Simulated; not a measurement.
Vertical ionisation energy (eV) of eight silicon and germanium compounds: PBE beside PBE0, computed with an electronic-structure code for isolated molecules in the bases named; differences from unrounded values. The eight are the first of their class met in an unordered collection, after screening for sound electronic states; none was chosen by its value. Functionals give these values as differences of separate SCF runs (ΔSCF), EOM-CCSD as a root; each molecule has one DFT geometry for both levels.

```tsv
molecule	basis	PBE0
Si(F)(Cl)(Me)(OH) (CH4ClFOSi), SMILES F[Si](C)(O)Cl	def2-SVPD	11.64
SiHFBr2, SMILES Br[SiH](F)Br	def2-SVPD	11.02
Si(F)3(GeH3) (F3GeH3Si), SMILES F[Si](F)(F)[GeH3]	def2-SVPD	11.70
Si(Cl)(Br)(NH2)2 (BrClH4N2Si), SMILES N[Si](N)(Cl)Br	def2-SVPD	9.86
methoxysilylmethanol (C2H8O2Si), SMILES CO[SiH2]CO	def2-TZVPD	9.70
silolane (C4H10Si), SMILES C1CC[SiH2]C1	def2-SVPD	10.04
C₂H₁₀FNSi₂, SMILES FC[SiH2]NC[SiH3]	def2-SVPD	8.61
Si(F)(Cl)2(vinyl) (C₂H₃Cl₂FSi), SMILES C=C[Si](F)(Cl)Cl	def2-SVPD	10.76
```

**Question.** Estimate the PBE values and say how PBE differs from PBE0 over the set. (An estimate is asked for; the answer gives what the named calculation found.)

**Answer.** 
```csv
molecule,PBE,difference
"Si(F)(Cl)(Me)(OH) (CH4ClFOSi), SMILES F[Si](C)(O)Cl",11.09,-0.55
"SiHFBr2, SMILES Br[SiH](F)Br",10.63,-0.39
"Si(F)3(GeH3) (F3GeH3Si), SMILES F[Si](F)(F)[GeH3]",11.32,-0.38
"Si(Cl)(Br)(NH2)2 (BrClH4N2Si), SMILES N[Si](N)(Cl)Br",9.31,-0.56
"methoxysilylmethanol (C2H8O2Si), SMILES CO[SiH2]CO",9.17,-0.53
"silolane (C4H10Si), SMILES C1CC[SiH2]C1",9.76,-0.28
"C₂H₁₀FNSi₂, SMILES FC[SiH2]NC[SiH3]",8.33,-0.27
"Si(F)(Cl)2(vinyl) (C₂H₃Cl₂FSi), SMILES C=C[Si](F)(Cl)Cl",10.38,-0.38
```
PBE lies below PBE0 in 8 and above it in 0 of the eight; the mean signed difference is -0.42 and the largest -0.56 eV.
